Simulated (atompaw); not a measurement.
# How hard is this Ti PAW (atompaw) potential?

| Item | Value |
| --- | --- |
| Element | titanium (Ti) |
| Generator | atompaw 4.2.0.5 |
| Type | PAW |
| Functional | PBEsol |
| Relativity | scalar-relativistic |
| Frozen core | [Ne] |
| Valence charge | 12 |
| Reference configuration | 3s2 3p6 3d2 4s2 4p0 |
| Partial waves | 3s (bound): rc 1.80 bohr; 4s (bound): rc 2.05 bohr; 3p (bound): rc 1.80 bohr; 4p (bound, empty): rc 1.70 bohr; 3d (bound): rc 2.00 bohr; 3d channel at 1.35 Ry: rc 2.00 bohr; 4f channel at 0.35 Ry: rc 2.05 bohr; 4f channel at 2.65 Ry: rc 2.05 bohr |
| Local potential | bessel scheme, radius 2.00 bohr |
| Core correction | smooth core density matched at 1.80 bohr |
| Augmentation charge | sinc compensation charge, radius 1.70 bohr; PAW radius 2.05 bohr; waves and projectors: custom rrkj gramschmidtortho |

The pseudo-atom Hamiltonian at the reference potential is diagonalised in spherical Bessel functions j_l(qr) that vanish at 20 bohr, with q² up to the cutoff. All-electron valence levels (Ry): 3s -4.5901, 4s -0.3291, 3p -2.8499, 4p -0.1065, 3d -0.3142.

Question: How do the lowest levels (Ry) of each channel move with the cutoff, and are there ghosts?

Answer:

```json
{"cutoff (Ry)": "8", "s #1": "-4.5235", "s #2": "-0.2507", "p #1": "-2.4507", "p #2": "-0.0673", "p #3": "0.0545", "d #1": "-0.1211", "d #2": "0.0579", "f #1": "0.1050", "Σ f·Δε (mRy)": "3071.2"}
{"cutoff (Ry)": "10", "s #1": "-4.5582", "s #2": "-0.2638", "p #1": "-2.6333", "p #2": "-0.0756", "p #3": "0.0520", "d #1": "-0.1982", "d #2": "0.0550", "f #1": "0.1050", "Σ f·Δε (mRy)": "1726.1"}
{"cutoff (Ry)": "12", "s #1": "-4.5767", "s #2": "-0.2786", "p #1": "-2.7406", "p #2": "-0.0813", "p #3": "0.0504", "d #1": "-0.2520", "d #2": "0.0536", "f #1": "0.1050", "Σ f·Δε (mRy)": "908.2"}
{"cutoff (Ry)": "18", "s #1": "-4.5894", "s #2": "-0.3186", "p #1": "-2.8364", "p #2": "-0.0898", "p #3": "0.0482", "d #1": "-0.3057", "d #2": "0.0524", "f #1": "0.1050", "Σ f·Δε (mRy)": "120.5"}
{"cutoff (Ry)": "21", "s #1": "-4.5895", "s #2": "-0.3261", "p #1": "-2.8452", "p #2": "-0.0922", "p #3": "0.0476", "d #1": "-0.3111", "d #2": "0.0522", "f #1": "0.1050", "Σ f·Δε (mRy)": "41.3"}
{"cutoff (Ry)": "25", "s #1": "-4.5896", "s #2": "-0.3284", "p #1": "-2.8491", "p #2": "-0.0961", "p #3": "0.0466", "d #1": "-0.3133", "d #2": "0.0520", "f #1": "0.1050", "Σ f·Δε (mRy)": "9.0"}
{"cutoff (Ry)": "30", "s #1": "-4.5898", "s #2": "-0.3287", "p #1": "-2.8494", "p #2": "-0.1006", "p #3": "0.0455", "d #1": "-0.3139", "d #2": "0.0519", "f #1": "0.1050", "Σ f·Δε (mRy)": "4.6"}
{"cutoff (Ry)": "35", "s #1": "-4.5900", "s #2": "-0.3288", "p #1": "-2.8495", "p #2": "-0.1044", "p #3": "0.0447", "d #1": "-0.3140", "d #2": "0.0519", "f #1": "0.1050", "Σ f·Δε (mRy)": "3.3"}
{"cutoff (Ry)": "45", "s #1": "-4.5900", "s #2": "-0.3291", "p #1": "-2.8498", "p #2": "-0.1064", "p #3": "0.0442", "d #1": "-0.3142", "d #2": "0.0518", "f #1": "0.1050", "Σ f·Δε (mRy)": "0.6"}
{"cutoff (Ry)": "50", "s #1": "-4.5900", "s #2": "-0.3291", "p #1": "-2.8498", "p #2": "-0.1064", "p #3": "0.0442", "d #1": "-0.3142", "d #2": "0.0518", "f #1": "0.1050", "Σ f·Δε (mRy)": "0.5"}
{"cutoff (Ry)": "55", "s #1": "-4.5900", "s #2": "-0.3291", "p #1": "-2.8498", "p #2": "-0.1064", "p #3": "0.0442", "d #1": "-0.3142", "d #2": "0.0518", "f #1": "0.1050", "Σ f·Δε (mRy)": "0.5"}
{"cutoff (Ry)": "400", "s #1": "-4.5900", "s #2": "-0.3291", "p #1": "-2.8499", "p #2": "-0.1065", "p #3": "0.0442", "d #1": "-0.3143", "d #2": "0.0518", "f #1": "0.1050", "Σ f·Δε (mRy)": "0.0"}
```

Result: no extra level below or beside the all-electron valence levels (s, p, d, f tested); 10 mRy is reached at 25 Ry and 1 mRy at 45 Ry.

Run time: the atompaw run behind this took 12 s on one thread (processor not recorded).
